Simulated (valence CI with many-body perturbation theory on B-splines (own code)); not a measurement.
Results of a calculation; reference values are marked as such.
## Hyperfine factors and g values of Md XCVI

Level of theory: valence CI with perturbative core correlation (CI+MBPT): four valence electrons over a frozen Dirac-Fock core [He], radial functions for each j: 11 s, 11 p, 10 d, 8 f, 5 g, 2 h, with the one-electron correlation potential Σ1, the two-electron term Σ2, the three-electron term Σ3, Breit, model QED; selected CI, second order for the rest, scaled by the run's own slope (own B-spline code, finite nucleus).

No measured spectrum was set against this ion. As an estimate, large intervals hold to a few tenths of a per cent, small ones and those within an open d or f shell to about a per cent. Among the levels kept, up to 1000 cm⁻¹ of a level comes from second order outside the variational space, and about a tenth of that is noise between levels of different J, which matters for small intervals.

A/g_I is the dipole constant over the nuclear g factor μ/I (μ in nuclear magnetons, uniformly magnetised nucleus), B/Q the quadrupole constant per barn. Both hold the static response of the core; the bare values leave it out. Large factors of s and p1/2 electrons are usually good to 5 to 10 %; those of open d and f shells near neutrality can be off by tens of per cent, and small factors of p3/2, d and f electrons come from cancelling terms and can be off by a factor of two or in sign, in half-filled shells by more. B is blank for J = 1/2, where it vanishes, and for nearly pure S terms. Energies count from the lowest level. Levels with J = 0 are left out.

Levels are named by their leading jj configuration (3d3/2^4 stands for four electrons in 3d with j = 3/2), which in mixed levels can hold well under half, so a name can repeat and another be missing. Letters in brackets count levels of one name in rising energy.

| Level | E (Ry) | g | A/g_I (MHz) | A/g_I bare | B/Q (MHz/b) | B/Q bare |
| --- | --- | --- | --- | --- | --- | --- |
| (2s^2 2p1/2 2p3/2) J=1 | 470.5 | 1.440 | -8500000 | -8420000 | 2520000 | 2520000 |
| (2s^2 2p1/2 2p3/2) J=2 | 471.5 | 1.090 | 1.32e+07 | 1.32e+07 | 4920000 | 4920000 |
| (2s 2p1/2^2 2p3/2) J=2 | 508.4 | 1.432 | 3.28e+07 | 3.25e+07 | 4950000 | 4960000 |
| (2s 2p1/2^2 2p3/2) J=1 | 518.6 | 1.099 | -2.81e+07 | -2.78e+07 | 2660000 | 2660000 |
| (2s^2 2p3/2^2) J=2 | 947.5 | 1.262 | 2390000 | 2430000 | 115000 | 115000 |
| (2s 2p1/2 2p3/2^2) J=2 [a] | 976.7 | 1.516 | 2.16e+07 | 2.15e+07 | 354000 | 354000 |
| (2s 2p1/2 2p3/2^2) J=3 | 979.9 | 1.252 | 3.00e+07 | 2.98e+07 | -7150 | -7210 |
| (2s 2p1/2 2p3/2^2) J=1 [a] | 991.4 | 1.279 | -3.67e+07 | -3.63e+07 | -1020000 | -1020000 |
| (2s 2p1/2 2p3/2^2) J=2 [b] | 991.5 | 1.006 | -3170000 | -2980000 | -251000 | -251000 |
| (2s 2p1/2 2p3/2^2) J=1 [b] | 992.0 | 1.231 | 8.28e+07 | 8.22e+07 | 723000 | 724000 |
| (2p1/2^2 2p3/2^2) J=2 | 1031.6 | 1.266 | 2250000 | 2350000 | 112000 | 112000 |
| (2s 2p3/2^3) J=2 | 1461.0 | 1.413 | 3.31e+07 | 3.28e+07 | -5100000 | -5110000 |
| (2s 2p3/2^3) J=1 | 1471.1 | 1.112 | -2.84e+07 | -2.80e+07 | -2370000 | -2380000 |
| (2p1/2 2p3/2^3) J=1 | 1505.7 | 1.440 | -8710000 | -8530000 | -2520000 | -2520000 |
| (2p1/2 2p3/2^3) J=2 | 1506.7 | 1.086 | 1.32e+07 | 1.33e+07 | -5140000 | -5150000 |
| (2s^2 2p1/2 3s) J=1 | 1666.4 | 1.259 | 4.12e+07 | 4.10e+07 | -23700 | -23800 |
| (2s^2 2p1/2 3p1/2) J=1 | 1676.7 | 0.591 | 3.02e+07 | 3.01e+07 | -5340 | -5340 |
| (2s 2p1/2^2 3s) J=1 | 1702.0 | 1.940 | 8.04e+07 | 7.97e+07 | 4760 | 4760 |
| (2s 2p1/2^2 3p1/2) J=1 | 1713.6 | 1.272 | 6.94e+07 | 6.88e+07 | -8550 | -8550 |
| (2s^2 2p1/2 3p3/2) J=2 | 1818.6 | 1.118 | 1.21e+07 | 1.21e+07 | 1630000 | 1630000 |
| (2s^2 2p1/2 3p3/2) J=1 | 1818.7 | 1.489 | -1.06e+07 | -1.05e+07 | 821000 | 821000 |
| (2s^2 2p1/2 3d3/2) J=2 | 1825.6 | 0.716 | 1.19e+07 | 1.18e+07 | 318000 | 319000 |
| (2s^2 2p1/2 3d3/2) J=1 | 1827.7 | 0.821 | -1.10e+07 | -1.10e+07 | 155000 | 155000 |
| (2s 2p1/2^2 3p3/2) J=2 | 1854.2 | 1.444 | 2.88e+07 | 2.85e+07 | 1530000 | 1530000 |
| (2s 2p1/2^2 3p3/2) J=1 | 1855.4 | 1.148 | -3.03e+07 | -2.99e+07 | 826000 | 827000 |
| (2s^2 2p1/2 3d5/2) J=3 | 1858.3 | 1.070 | 7810000 | 7790000 | 298000 | 300000 |
| (2s^2 2p1/2 3d5/2) J=2 | 1858.5 | 1.289 | -4540000 | -4550000 | 347000 | 348000 |
| (2s 2p1/2^2 3d3/2) J=1 | 1861.7 | 0.480 | -3.07e+07 | -3.04e+07 | 151000 | 152000 |
| (2s 2p1/2^2 3d3/2) J=2 | 1861.9 | 1.062 | 3.15e+07 | 3.12e+07 | 298000 | 299000 |
| (2s 2p1/2^2 3d5/2) J=3 | 1893.4 | 1.297 | 2.09e+07 | 2.07e+07 | 293000 | 294000 |
| (2s 2p1/2^2 3d5/2) J=2 | 1895.0 | 1.043 | -2.06e+07 | -2.04e+07 | 236000 | 237000 |

Run time: the calculation behind this took 76 s (wall time) on one thread of AMD EPYC 7R43 (Zen 3). The host was shared with other jobs, which can slow a run.
